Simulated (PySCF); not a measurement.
Choosing a molecule for a target property.

All species are isolated and taken at one optimised geometry (atoms past krypton carry core potentials, spin–orbit coupling is left out); the electronic structure was computed with PySCF and density fitting.

The conformers computed, where there is a choice (atom-mapped SMILES and torsion angles):
- `[cH:1]1[cH:2][cH:3][n:4]([CH:5]2[CH2:6][SiH2:7][CH2:8]2)[cH:9]1`: C3–N4–C5–C6 -59°
- `[CH3:1][CH2:2][C:3]([F:4])([F:5])[CH2:6][CH3:7]`: C1–C2–C3–F4 56°, C2–C3–C6–C7 63°
- `[CH2:1]=[CH:2][C:3](=[CH2:4])[C:5](=[CH2:6])[F:7]`: C1–C2–C3–C4 -155°, C2–C3–C5–C6 22°

(1) Wanted: static isotropic polarisability below 100 au (PBE0/def2-SVPD) and lowest singlet excitation below 5 eV (TDDFT PBE0/def2-SVPD), at PBE0-D3(BJ)/def2-SVP geometries. Which candidate meets both?
A. `CC#[N]->[Ag][Cl]`
B. `C1=CN(C2C[SiH2]C2)C=C1`
C. `C=CC(=C)C(=C)F`
D. `CCC(F)(F)CC`

(2) Wanted: dipole moment between 2 D and 10 D (PBE0/def2-SVPD) and lowest triplet excitation (Tamm–Dancoff) above 7 eV (TDA PBE0/def2-SVPD), at PBE0-D3(BJ)/def2-SVP geometries. Which candidate meets both?
A. `C=CC(=C)C(=C)F`
B. `C1=CN(C2C[SiH2]C2)C=C1`
C. `CC#[N]->[Ag][Cl]`
D. `CCC(F)(F)CC`

## Answers

(1) A. Computed values:
```csv
species,static isotropic polarisability,lowest singlet excitation
CCC(F)(F)CC,63.8 au,8.62 eV
CC#[N]->[Ag][Cl],75.3 au,4.87 eV
C=CC(=C)C(=C)F,78.2 au,5.11 eV
C1=CN(C2C[SiH2]C2)C=C1,113.8 au,5.57 eV
```

(2) D. Computed values:
```csv
species,dipole moment,lowest triplet excitation (Tamm–Dancoff)
C=CC(=C)C(=C)F,1.38 D,2.86 eV
C1=CN(C2C[SiH2]C2)C=C1,1.86 D,4.25 eV
CCC(F)(F)CC,2.29 D,8.47 eV
CC#[N]->[Ag][Cl],12.35 D,4.76 eV
```

Cost: 4 timed runs behind this (TDDFT PBE0/def2-SVPD; inputs of 8 to 20 atoms) needed 11 s to 5.3 min of wall time each, on one thread of Intel Xeon Platinum 8259CL (where recorded). Some hosts were shared, so the times are rough.
